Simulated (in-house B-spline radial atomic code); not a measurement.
A calculation on Md VII (Md6+): its settings, and results tabulated from the run. Level of theory: scalar-relativistic (X2C) AM05, spin-polarised, spherical fractional occupations, Fermi nucleus of rms radius 5.89206 fm; calculated with a radial B-spline atomic code at the basis-set limit.

Command:
```bash
python run_scf.py task.json out
```
Settings (nuclear radius in fm, mass in u):
```
Z                101
configuration    [Rn] 5f9
hamiltonian      x2c
method           am05
spin_polarised   True
nucleus          fermi
rms_radius       5.89206
atomic_mass      258.09843
speed_of_light   137.035999084
```

Output (hartree, bohr):
```
 radial grid: 68 intervals, B-splines of order 8, outer radius 28.6567 bohr

 iter        energy (Eh)    residual
    1      -35604.037888    2.17e+00
    2      -35622.906867    8.37e-01
    3      -35635.882383    2.17e-01
    4      -35636.529935    7.12e-02
    5      -35636.590359    2.65e-02
    6      -35636.600029    4.38e-03
    7      -35636.600197    1.98e-03
    8      -35636.600310    1.33e-04
    9      -35636.600310    3.98e-06
   10      -35636.600310    2.39e-07

 total energy                    -35636.60031
 kinetic                           46256.4740
 electron-nucleus                 -94198.9322
 Hartree                           12866.6071
 exchange-correlation               -560.7492

 orbital      occ     eigenvalue          <r>       <r^2>       <1/r>       r_max
 1s up      1.000     -5344.1988    0.0108148 0.000172666     175.041    0.005656
 1s down    1.000     -5344.1989    0.0108148 0.000172666     175.041    0.005656
 2s up      1.000     -1039.0259    0.0483952  0.00285436     42.6149     0.04132
 2s down    1.000     -1039.0239     0.048395  0.00285434     42.6151     0.04132
 2p up      3.000      -841.9257    0.0465047  0.00267514     28.2023     0.03556
 2p down    3.000      -841.9238    0.0465044   0.0026751     28.2024     0.03556
 3s up      1.000      -272.4402     0.127387   0.0187515     14.7275      0.1187
 3s down    1.000      -272.4080     0.127381     0.01875     14.7286      0.1187
 3p up      3.000      -218.6417     0.133136   0.0207035     10.9866      0.1229
 3p down    3.000      -218.6079      0.13313   0.0207018     10.9873      0.1229
 3d up      5.000      -174.4791     0.123019   0.0176878      9.7353      0.1015
 3d down    5.000      -174.4512      0.12301   0.0176855     9.73597      0.1014
 4s up      1.000       -75.4085     0.274747    0.085423     6.15528      0.2634
 4s down    1.000       -75.3857     0.274758   0.0854258     6.15434      0.2634
 4p up      3.000       -57.7795     0.298512    0.101374     4.87268      0.2844
 4p down    3.000       -57.7585     0.298491    0.101353     4.87254      0.2845
 4d up      5.000       -41.1835     0.310374    0.110829     4.29077      0.2885
 4d down    5.000       -41.1602     0.310308    0.110767     4.29111      0.2885
 5s up      1.000       -19.9689     0.556094    0.345981     2.75088      0.5344
 5s down    1.000       -19.8733     0.555255    0.344972     2.75722      0.5339
 5p up      3.000       -14.2256     0.626874    0.441199     2.22875      0.5955
 5p down    3.000       -14.1106     0.625872    0.439889     2.23385      0.5948
 4f up      7.000       -25.1111     0.299787    0.104286     3.93084      0.2457
 4f down    7.000       -25.0779     0.299695    0.104194     3.93127      0.2458
 5d up      5.000        -8.5187     0.722279    0.591396     1.85415      0.6654
 5d down    5.000        -8.3901     0.721568    0.590598      1.8575      0.6642
 6s up      1.000        -5.2778       1.1673     1.51545     1.18748       1.093
 6s down    1.000        -5.1753      1.17501      1.5358     1.17698       1.097
 6p up      3.000        -3.7507      1.39286     2.16048    0.942176       1.287
 6p down    3.000        -3.6780      1.40651     2.20276    0.930189       1.296
 5f up      7.000        -3.3695     0.940985     1.03615     1.38174      0.7833
 5f down    2.000        -3.2452     0.948989     1.05739     1.37392      0.7826
```

Cost of the run: 0.95 s on 1 thread of Intel(R) Xeon(R) Platinum 8259CL CPU @ 2.50GHz, with other jobs on the host.

One-electron X2C: radii and densities carry no picture-change correction, so inner-shell <1/r> comes out high (for 1s by about 2 % at Z = 33, 5 % at 54, 10 % at 75, 30 % at 118) and <r> low.
